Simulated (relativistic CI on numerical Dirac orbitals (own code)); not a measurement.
Computed by Dirac-Coulomb-Breit CI, orbitals from a KLI potential per configuration, model QED, unscaled Slater integrals (own radial code, finite nucleus).

The strongest absorption lines from the ground level of an ion, among the configurations computed and to levels below about 651 eV (vacuum wavelength in nm, gf): 1.9180 (0.015), 1.9303 (0.13), 1.9708 (0.054), 2.0228 (0.0049), 2.0860 (8.7), 2.1853 (3.6), 2.2122 (0.037), 2.2235 (0.22).

**Question.** Which ion is it?
A. Og⁶¹⁺
B. Hs⁵¹⁺
C. Og⁶³⁺
D. Nh⁵⁶⁺

**Answer.** A. Og⁶¹⁺ has 57 electrons and the ground level 4s2 4p6 4d10 4f11 4I°_15/2; the strongest line goes to 4s2 4p6 4d9 4f12 4H_13/2. The pattern of lines fixes the number of electrons, and along that sequence the line energies rise steadily with the charge (about as its square where n changes within one kind of shell, about linearly where n is kept but much faster in heavy ions where fine structure, which grows about as Z⁴, sets the gap, and irregularly where shells cross), which fixes Z. Configurations outside the model, such as inner-shell arrays, can give stronger lines. At this charge energies of transitions that change n are usually good to better than 1 %, and those within a shell (Δn = 0) to a few per cent.

LS names give the leading component of a level, which can be under half, so a name can repeat, a term be missing and a line seem to break the LS rules.

The run behind this took 2 s of wall time on one thread (processor not recorded).
